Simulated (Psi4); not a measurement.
Psi4 was given this input:
```
memory 2 GB

molecule mol {
0 1
  S    -0.000355   -0.002092    0.102048
  H    -0.037057    0.973151   -0.796918
  H     0.042741   -0.939686   -0.835845
}

set basis def2-tzvpp
set reference rhf
set freeze_core true

energy('mp4')
print_variables()
```

Question: Give the number of basis functions at the level MP4/def2-TZVPP (Psi4).

Answer: 70

Question: What nuclear repulsion energy does MP4/def2-TZVPP give?

Answer: 13.0385 Eh
